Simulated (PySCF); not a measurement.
CH₃Si, charge +1, singlet, at a GFN2-xTB geometry (a state made from the parent by changing its charge); MP2/6-31G in PySCF.

The PySCF input:
```python
from pyscf import gto, scf, mp

mol = gto.M(
    atom='''
C    -1.084175    0.007281   -0.006793
Si    0.783881   -0.005264    0.004912
H    -1.488756   -0.601483   -0.825077
H    -1.482201    1.022178   -0.130998
H    -1.498325   -0.390682    0.928073
''',
    basis='6-31g',
    charge=1,
    spin=0,
    verbose=4,
)

mf = scf.RHF(mol)
mf.kernel()

pt = mp.MP2(mf, frozen=7)
pt.kernel()
print('E(MP2) = %.10f' % pt.e_tot)
mf.analyze()
```

What the program printed (banner, timings and long lists left out):

```
PySCF version 2.14.0

[INPUT] verbose = 4
[INPUT] num. atoms = 5
[INPUT] num. electrons = 22
[INPUT] charge = 1
[INPUT] spin (= nelec alpha-beta = 2S) = 0
[INPUT] symmetry False subgroup None
[INPUT] Mole.unit = angstrom
[INPUT] Symbol           X                Y                Z      unit          X                Y                Z       unit  Magmom
[INPUT]  1 C     -1.084175000000   0.007281000000  -0.006793000000 AA   -2.048793821100   0.013759095913  -0.012836909564 Bohr   0.0
[INPUT]  2 Si     0.783881000000  -0.005264000000   0.004912000000 AA    1.481320404250  -0.009947518320   0.009282334724 Bohr   0.0
[INPUT]  3 H     -1.488756000000  -0.601483000000  -0.825077000000 AA   -2.813341106303  -1.136638138582  -1.559169561678 Bohr   0.0
[INPUT]  4 H     -1.482201000000   1.022178000000  -0.130998000000 AA   -2.800953951556   1.931636470556  -0.247550342866 Bohr   0.0
[INPUT]  5 H     -1.498325000000  -0.390682000000   0.928073000000 AA   -2.831423895589  -0.738281981797   1.753803793603 Bohr   0.0

nuclear repulsion = 42.2939008242967
number of shells = 18
number of NR pGTOs = 80
number of NR cGTOs = 28
basis = 6-31g
ecp = {}

******** <class 'pyscf.scf.hf.RHF'> ********
method = RHF
initial guess = minao
damping factor = 0
level_shift factor = 0
DIIS = <class 'pyscf.scf.diis.CDIIS'>
diis_start_cycle = 1
diis_space = 8
diis_damp = 0
SCF conv_tol = 1e-09
SCF conv_tol_grad = None
SCF max_cycles = 50
direct_scf = True
direct_scf_tol = 1e-13
Set gradient conv threshold to 3.16228e-05
Initial guess from minao.
init E= -328.358839445633
  HOMO = -0.237894771208253  LUMO = -0.0433824960710189  gap/eV = 5.29295
cycle= 1 E= -328.14913188462  delta_E= 0.21  |g|= 0.237  |ddm|= 1.84
  HOMO = -0.649787106123808  LUMO = -0.264335347872773  gap/eV = 10.48868
cycle= 2 E= -328.179754211563  delta_E= -0.0306  |g|= 0.0507  |ddm|= 0.632
  HOMO = -0.617979700453479  LUMO = -0.223202790153135  gap/eV = 10.74243
cycle= 3 E= -328.181317972253  delta_E= -0.00156  |g|= 0.0129  |ddm|= 0.112
  HOMO = -0.618109699025361  LUMO = -0.223915870152959  gap/eV = 10.72656
cycle= 4 E= -328.181451039067  delta_E= -0.000133  |g|= 0.00412  |ddm|= 0.0331
  HOMO = -0.618586800045423  LUMO = -0.224125652213417  gap/eV = 10.73383
cycle= 5 E= -328.181462785203  delta_E= -1.17e-05  |g|= 0.00167  |ddm|= 0.00723
  HOMO = -0.618292800643752  LUMO = -0.224075940620699  gap/eV = 10.72719
cycle= 6 E= -328.181465251094  delta_E= -2.47e-06  |g|= 0.000286  |ddm|= 0.00487
  HOMO = -0.618236414544149  LUMO = -0.224043241746371  gap/eV = 10.72654
cycle= 7 E= -328.181465315701  delta_E= -6.46e-08  |g|= 2.26e-05  |ddm|= 0.000875
  HOMO = -0.618234400541258  LUMO = -0.224047113575619  gap/eV = 10.72638
cycle= 8 E= -328.181465316029  delta_E= -3.28e-10  |g|= 2.51e-06  |ddm|= 6.69e-05
  HOMO = -0.618234565377985  LUMO = -0.224047030594758  gap/eV = 10.72639
Extra cycle  E= -328.181465316034  delta_E= -5.12e-12  |g|= 8.72e-07  |ddm|= 1.09e-05
converged SCF energy = -328.181465316034

******** <class 'pyscf.mp.mp2.RMP2'> ********
nocc = 4, nmo = 21
frozen orbitals 7
E(RMP2) = -328.272588252414  E_corr = -0.0911229363807375
E(SCS-RMP2) = -328.276931717426  E_corr = -0.0954664013921292
E_corr(same-spin) = -0.0160166795362566
E_corr(oppo-spin) = -0.0751062568444809
E(MP2) = -328.2725882524
**** SCF Summaries ****
Total Energy =                        -328.181465316033723
Nuclear Repulsion Energy =              42.293900824296742
One-electron Energy =                 -530.965551559073219
Two-electron Energy =                  160.490185418742755
Two-electron Coulomb Energy =          186.784945626296690
DFT Exchange-Correlation Energy =      -26.294760207553935
HOMO-LUMO gap [eV] =                    10.726389173258573
**** MO energy ****
MO #1   energy= -69.1277734589035  occ= 2
MO #2   energy= -11.4398829295949  occ= 2
MO #3   energy= -6.4775000453443   occ= 2
MO #4   energy= -4.57693599256404  occ= 2
MO #5   energy= -4.57693599218586  occ= 2
MO #6   energy= -4.57453171787596  occ= 2
MO #7   energy= -1.18908326812771  occ= 2
MO #8   energy= -0.852780335559945 occ= 2
MO #9   energy= -0.779465861817403 occ= 2
MO #10  energy= -0.779465592927248 occ= 2
MO #11  energy= -0.618234565377985 occ= 2
MO #12  energy= -0.224047030594758 occ= 0
MO #13  energy= -0.224047020013357 occ= 0
MO #14  energy= -0.0440167996826246 occ= 0
MO #15  energy= 0.0667313252396913 occ= 0
MO #16  energy= 0.0832730135625535 occ= 0
MO #17  energy= 0.0832731314227965 occ= 0
MO #18  energy= 0.151007883192961  occ= 0
MO #19  energy= 0.195031422504548  occ= 0
 ** Mulliken pop on meta-lowdin orthogonal AOs  **
 ** Mulliken pop  **
pop of  0 C 1s            1.99998
pop of  0 C 2s            1.07549
pop of  0 C 3s            0.00125
pop of  0 C 2px           1.16995
pop of  0 C 2py           1.17367
pop of  0 C 2pz           1.17367
pop of  0 C 3px           0.00277
pop of  0 C 3py           0.00013
pop of  0 C 3pz           0.00013
pop of  1 Si 1s           2.00000
pop of  1 Si 2s           1.99996
pop of  1 Si 3s           1.79536
pop of  1 Si 4s           0.00961
pop of  1 Si 2px          2.00000
pop of  1 Si 2py          1.99999
pop of  1 Si 2pz          1.99999
pop of  1 Si 3px          0.99515
pop of  1 Si 3py          0.06276
pop of  1 Si 3pz          0.06276
pop of  1 Si 4px          0.01924
pop of  1 Si 4py          0.00084
pop of  1 Si 4pz          0.00084
pop of  2 H 1s            0.80991
pop of  2 H 2s            0.00890
pop of  3 H 1s            0.80991
pop of  3 H 2s            0.00890
pop of  4 H 1s            0.80991
pop of  4 H 2s            0.00890
 ** Mulliken atomic charges  **
charge of    0C =     -0.59704
charge of    1Si =      1.05348
charge of    2H =      0.18119
charge of    3H =      0.18119
charge of    4H =      0.18119

WARN: System has nonzero charge 1; the dipole moment is origin-dependent.
Location of origin: [0. 0. 0.]

Dipole moment(X, Y, Z, Debye):  0.94380, -0.00634,  0.00592
```
